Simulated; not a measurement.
C2H6BClO (`COCBCl`). The species carries charge 0 and has multiplicity 1.

```xyz
11

C    -1.4784   -0.0379    0.5966
O    -0.7512    0.8766   -0.1741
C     0.6385    0.6579   -0.0876
B     1.1732   -0.5902   -0.8596
Cl    2.8841   -0.9391   -0.8043
H    -1.2307    0.0517    1.6645
H    -1.2913   -1.0761    0.2862
H    -2.5371    0.1822    0.4588
H     0.9765    0.6436    0.9638
H     1.1269    1.5409   -0.5246
H     0.4895   -1.3096   -1.5197
```

Question: List the harmonic frequencies (cm⁻¹, unscaled) at PBE0-D4/def2-TZVP. (Estimate.)

Answer: Computed: 76, 151, 177, 257, 318, 441, 543, 840, 932, 960, 981, 1093, 1171, 1177, 1229, 1295, 1350, 1411, 1471, 1481, 1498, 2659, 2960, 2982, 3031, 3037, 3138.

Question: Is this a minimum?

Answer: Yes, all 27 modes are real.

Question: Give the ideal-gas thermochemistry at 298.15 K and 1 bar (rigid rotor, harmonic oscillator; point group C1, symmetry number 1).

Answer: Zero-point energy 219.3 kJ/mol; H(298) − E = 238.8 kJ/mol; entropy 336.5 J/(mol·K), of which translation 165.3, rotation 111.7, vibration 59.5; G(298) − E = 138.5 kJ/mol. Modes under 100 cm⁻¹ are hindered rotations or soft bends, so the harmonic entropy is rough.

Question: And at 400, 500, 600, 800 and 1000 K?

Answer: 
| T (K) | H − E (kJ/mol) | S (J/mol/K) | G − E (kJ/mol) |
| --- | --- | --- | --- |
| 400 | 249.7 | 367.7 | 102.6 |
| 500 | 262.4 | 396.0 | 64.4 |
| 600 | 276.8 | 422.2 | 23.5 |
| 800 | 309.8 | 469.5 | -65.8 |
| 1000 | 347.0 | 510.9 | -163.9 |

Question: Rotational constants (cm⁻¹)?

Answer: 0.4987, 0.05033, 0.04828.

Wall-clock times of runs on this molecule (11 atoms): PBE0-D4/def2-TZVP relaxation, 25 s; PBE0-D4/def2-TZVP vibrational analysis, 1.7 min. They ran on 4 threads of Intel Xeon Platinum 8488C. The hosts were shared, so the times are rough. The program was a development build.
